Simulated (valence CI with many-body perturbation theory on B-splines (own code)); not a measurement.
E1 line list for Md XXI

Calculated by valence CI with perturbative core correlation (CI+MBPT): three valence electrons over a frozen Dirac-Fock core [Xe] 4f14 5d10, a basis of 7 s, 7 p, 7 d, 7 f, 4 g, 2 h functions for each j, with the one-electron correlation potential Σ1 (screened to all orders), the two-electron term Σ2, the three-electron term Σ3, Breit, model QED; selected single and double excitations, second order for the rest, scaled by the run's own slope (own B-spline code, finite nucleus).

No measured spectrum was set against this ion. As an estimate, terms of the open shell hold to a few per cent of their energy, and close levels can change places; configurations with another count of f electrons can be misplaced by thousands of cm⁻¹. Excitations out of the core, of the other parity, are not computed and may begin above about 119 eV (a cautious bound); beyond it only levels of the ground parity were kept, without lifetimes.

Lines 51 to 100 of 510 in falling wavelength, among levels below 118.69 eV, chosen from the strongest by gf and those to the six lowest levels. Wavelengths and rates use the calculated energies, so an error of 4000 cm⁻¹ moves a line at 362.8 Å by 1.5 % and its rate by three times that or more. Electric multipoles are in the length gauge, E1 and E2 with the static RPA response of the core. Weak lines are less certain than strong ones. Lines between different terms over intervals too small for the method are left out, as are lines whose strength nearly cancels. Where a level lies close to another of its J and parity, the split of strength between their lines is uncertain. The highest levels of a list are the least certain.

Levels are named by their leading jj configuration (3d3/2^4 stands for four electrons in 3d with j = 3/2), which in mixed levels can hold well under half, so a name can repeat and another be missing. Letters in brackets count levels of one name in rising energy.

```
λ vac (Å)                           Upper                        Lower   A (s⁻¹)  S (a.u.) with core polarisation  S without
    362.8  (5f5/2 5f7/2 6p1/2) J=11/2 [a]   (5f5/2 5f7/2 6s) J=9/2 [a]  2.12e+09                         6.00e-01   8.81e-01
    362.3   (5f5/2 5f7/2 6p1/2) J=9/2 [a]   (5f5/2 5f7/2 6s) J=9/2 [a]  3.09e+09                         7.25e-01   1.07e+00
    361.2           (5f7/2^2 6p1/2) J=9/2           (5f7/2^2 6s) J=7/2  4.87e+09                         1.13e+00   1.67e+00
    361.2   (5f5/2 5f7/2 6p1/2) J=9/2 [b]   (5f5/2 5f7/2 6s) J=7/2 [b]  2.22e+09                         5.16e-01   7.57e-01
    360.0           (5f5/2^2 6p1/2) J=5/2           (5f5/2^2 6s) J=3/2  5.26e+09                         7.26e-01   1.07e+00
    359.1   (5f5/2 5f7/2 6p1/2) J=7/2 [a]   (5f5/2 5f7/2 6s) J=7/2 [a]  3.28e+09                         6.00e-01   8.84e-01
    359.0          (5f7/2^2 6p1/2) J=13/2          (5f7/2^2 6s) J=11/2  4.92e+09                         1.57e+00   2.31e+00
    358.2   (5f5/2 5f7/2 6p1/2) J=7/2 [a]   (5f5/2 5f7/2 6s) J=9/2 [a]  1.65e+09                         2.99e-01   4.41e-01
    358.0           (5f5/2^2 6p1/2) J=1/2           (5f5/2^2 6s) J=1/2  8.66e+09                         3.92e-01   5.78e-01
    357.9  (5f5/2 5f7/2 6p1/2) J=11/2 [a]  (5f5/2 5f7/2 6s) J=11/2 [a]  3.99e+09                         1.08e+00   1.60e+00
    357.4   (5f5/2 5f7/2 6p1/2) J=9/2 [a]  (5f5/2 5f7/2 6s) J=11/2 [a]  4.20e+09                         9.46e-01   1.40e+00
    357.3   (5f5/2 5f7/2 6p1/2) J=9/2 [b]   (5f5/2 5f7/2 6s) J=9/2 [b]  3.03e+09                         6.83e-01   1.01e+00
    357.1       (5f5/2 5f7/2 6p1/2) J=1/2   (5f5/2 5f7/2 6s) J=3/2 [a]  3.19e+09                         1.43e-01   2.11e-01
    356.9          (5f7/2^2 6p1/2) J=11/2          (5f7/2^2 6s) J=13/2  6.31e+09                         1.70e+00   2.51e+00
    356.8      (5f7/2 6s 6p1/2) J=7/2 [a]           (5f5/2 6s^2) J=5/2  2.02e+08                         3.62e-02   5.39e-02
    356.6   (5f5/2 5f7/2 6p1/2) J=7/2 [b]   (5f5/2 5f7/2 6s) J=7/2 [b]  2.61e+09                         4.67e-01   6.88e-01
    356.3   (5f7/2 6p1/2 6p3/2) J=5/2 [a]   (5f7/2 6s 6p3/2) J=5/2 [a]  1.52e+09                         2.03e-01   3.03e-01
    355.6           (5f7/2^2 6p1/2) J=7/2           (5f7/2^2 6s) J=9/2  7.30e+09                         1.30e+00   1.91e+00
    355.2   (5f5/2 5f7/2 6p1/2) J=7/2 [b]   (5f5/2 5f7/2 6s) J=5/2 [a]  2.04e+09                         3.61e-01   5.31e-01
    355.2           (5f7/2^2 6p1/2) J=1/2           (5f7/2^2 6s) J=1/2  9.71e+09                         4.29e-01   6.33e-01
    355.0              (6s 6p1/2^2) J=1/2           (6s^2 6p1/2) J=1/2  7.38e+09                         3.26e-01   4.89e-01
    354.8           (6p1/2^2 6p3/2) J=3/2       (6s 6p1/2 6p3/2) J=1/2  1.37e+09                         1.21e-01   1.89e-01
    354.8           (5f5/2^2 6p1/2) J=3/2           (5f5/2^2 6s) J=5/2  7.03e+09                         6.20e-01   9.14e-01
    354.4   (5f5/2 5f7/2 6p1/2) J=5/2 [a]   (5f5/2 5f7/2 6s) J=7/2 [a]  4.61e+09                         6.07e-01   8.95e-01
    354.0           (6p1/2^2 6p3/2) J=3/2   (6s 6p1/2 6p3/2) J=3/2 [b]  2.19e+09                         1.92e-01   2.93e-01
    354.0           (5f7/2^2 6p1/2) J=3/2           (5f7/2^2 6s) J=5/2  8.28e+09                         7.25e-01   1.07e+00
    353.7   (5f5/2 5f7/2 6p1/2) J=5/2 [b]   (5f5/2 5f7/2 6s) J=5/2 [b]  3.86e+09                         5.06e-01   7.46e-01
    353.7           (5f5/2^2 6p1/2) J=7/2           (5f5/2^2 6s) J=9/2  6.10e+09                         1.07e+00   1.57e+00
    353.6      (5f5/2 5f7/2 6p1/2) J=13/2      (5f5/2 5f7/2 6s) J=13/2  4.19e+09                         1.28e+00   1.89e+00
    353.6   (5f5/2 6p1/2 6p3/2) J=5/2 [a]   (5f5/2 6s 6p3/2) J=3/2 [a]  1.19e+09                         1.56e-01   2.33e-01
    353.3   (5f5/2 5f7/2 6p1/2) J=5/2 [b]   (5f5/2 5f7/2 6s) J=3/2 [a]  2.91e+09                         3.80e-01   5.60e-01
    352.7   (5f5/2 5f7/2 6p1/2) J=7/2 [b]   (5f5/2 5f7/2 6s) J=9/2 [b]  1.59e+09                         2.75e-01   4.05e-01
    352.2          (5f7/2^2 6p1/2) J=13/2          (5f7/2^2 6s) J=13/2  4.13e+09                         1.25e+00   1.84e+00
    350.3           (5f7/2^2 6p1/2) J=5/2           (5f7/2^2 6s) J=5/2  4.35e+09                         5.54e-01   8.15e-01
    349.8   (5f5/2 5f7/2 6p1/2) J=3/2 [b]   (5f5/2 5f7/2 6s) J=3/2 [b]  3.72e+09                         3.15e-01   4.64e-01
    349.7  (5f5/2 5f7/2 6p1/2) J=11/2 [b]      (5f5/2 5f7/2 6s) J=13/2  6.90e+09                         1.75e+00   2.58e+00
    349.3   (5f5/2 6p1/2 6p3/2) J=3/2 [a]       (5f5/2 6s 6p3/2) J=1/2  1.96e+09                         1.65e-01   2.46e-01
    348.9   (5f7/2 6p1/2 6p3/2) J=7/2 [b]   (5f7/2 6s 6p3/2) J=5/2 [a]  1.88e+09                         3.15e-01   4.67e-01
    348.6           (5f7/2^2 6p1/2) J=9/2           (5f7/2^2 6s) J=9/2  4.05e+09                         8.47e-01   1.25e+00
    348.1           (5f5/2^2 6p1/2) J=3/2           (5f5/2^2 6s) J=3/2  1.84e+09                         1.53e-01   2.25e-01
    347.9   (5f5/2 5f7/2 6p1/2) J=9/2 [b]   (5f5/2 5f7/2 6s) J=7/2 [a]  1.37e+09                         2.85e-01   4.20e-01
    347.2       (5f7/2 6p1/2 6p3/2) J=3/2       (5f7/2 6s 6p3/2) J=3/2  1.64e+09                         1.35e-01   2.01e-01
    346.9   (5f5/2 6p1/2 6p3/2) J=7/2 [a]   (5f5/2 6s 6p3/2) J=5/2 [a]  2.36e+09                         3.89e-01   5.79e-01
    346.6   (5f5/2 6p1/2 6p3/2) J=5/2 [a]   (5f5/2 6s 6p3/2) J=5/2 [a]  3.62e+09                         4.46e-01   6.65e-01
    346.1           (5f5/2^2 6p1/2) J=5/2           (5f5/2^2 6s) J=7/2  2.94e+07                         3.60e-03   5.42e-03
    345.8   (5f7/2 6p1/2 6p3/2) J=5/2 [b]       (5f7/2 6s 6p3/2) J=3/2  2.97e+09                         3.64e-01   5.41e-01
    345.2           (5f5/2^2 6p1/2) J=7/2           (5f5/2^2 6s) J=7/2  3.13e+09                         5.08e-01   7.49e-01
    345.0   (5f5/2 6p1/2 6p3/2) J=7/2 [a]   (5f5/2 6s 6p3/2) J=7/2 [a]  4.42e+09                         7.17e-01   1.07e+00
    344.6   (5f5/2 6p1/2 6p3/2) J=5/2 [a]   (5f5/2 6s 6p3/2) J=7/2 [a]  3.86e+09                         4.68e-01   6.99e-01
    344.4   (5f7/2 6p1/2 6p3/2) J=9/2 [a]   (5f7/2 6s 6p3/2) J=9/2 [a]  1.17e+09                         2.36e-01   3.51e-01
```

Cost: the calculation behind this took 1.7 min of wall time on one thread of Intel Xeon at 2.3 GHz. The host was shared, so the time is rough.
